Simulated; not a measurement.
`BN([SiH3])CC` → `BN(C)[SiH3]` + `[CH2]` (triplet) at 500 K and 1 bar (formal loss of a carbene).

Computed with an electronic-structure code on PBE0-D4/def2-TZVP structures; ΔE is electronic, products minus reactants. CCSD(T)/CBS adds triple-zeta CCSD(T) − MP2 to the extrapolated MP2 energy (def2 sets, frozen cores). This one scheme is used for every species. Triplets are unrestricted, without spin–orbit coupling. Each species was taken in one conformer, which may not be the lowest.

```tsv
species	CCSD(T)/CBS energy (Eh)	H − E (kJ/mol)	S (J/(mol·K))
`BN([SiH3])CC`	-450.74134	368.4	431.3
`BN(C)[SiH3]`	-411.47782	284.7	385.1
`[CH2]` (triplet)	-39.09499	62.7	213.9
```

H − E and S are ideal-gas, rigid-rotor, harmonic terms from PBE0-D4/def2-TZVP, for one conformer and one mirror image of each species, with the whole ground term of open shells counted as degenerate. 1 Eh = 2625.50 kJ/mol, R = 8.31446 J/(mol·K).

Question: By hand: ΔE, ΔH, ΔS and ΔG.

Answer: ΔE = (-411.47782) + (-39.09499) − (-450.74134) = 0.16853 Eh = 442.5 kJ/mol. Δ(H − E) = 284.7 + 62.7 − 368.4 = -21.0, so ΔH = 421.5 kJ/mol. ΔS = 385.1 + 213.9 − 431.3 = 167.7 J/(mol·K). ΔG = 421.5 − 500 × (167.7)/1000 = 337.6 kJ/mol.

Question: By hand: the equilibrium constant, and the temperature at which ΔG would vanish if ΔH and ΔS stayed fixed.

Answer: log₁₀ K = −ΔG/(RT ln 10) = -35.3. ΔG = 0 at ΔH/ΔS = 2513 K, far beyond where these terms or the molecules hold.

The number of gas molecules changes by +1, which sets the sign of ΔS. A doubt of 5 kJ/mol in ΔE shifts log₁₀ K by 0.5 here. Other conformers and mirror images would add mixing entropy, several J/(mol·K) or more a flexible species. Modes under 60 cm⁻¹, often nearly free rotors, make the harmonic entropy too high. A triplet takes part, so the spin changes. These are equilibria of isolated gas molecules and say nothing of rates. Largest T1 diagnostic: 0.012 (customary marks: 0.02 for closed shells, 0.045 for open ones).

Wall-clock times of runs on species here (3 to 15 atoms): PBE0-D4/def2-TZVP relaxation (3 runs), 2.4 to 71 s each; PBE0-D4/def2-TZVP vibrational analysis (3 runs), 1.9 s to 7.2 min each. They ran on 2 to 4 threads of AMD EPYC 7R13 or Arm Neoverse N1 (where recorded). Some hosts were shared with other jobs. The program was a development build.
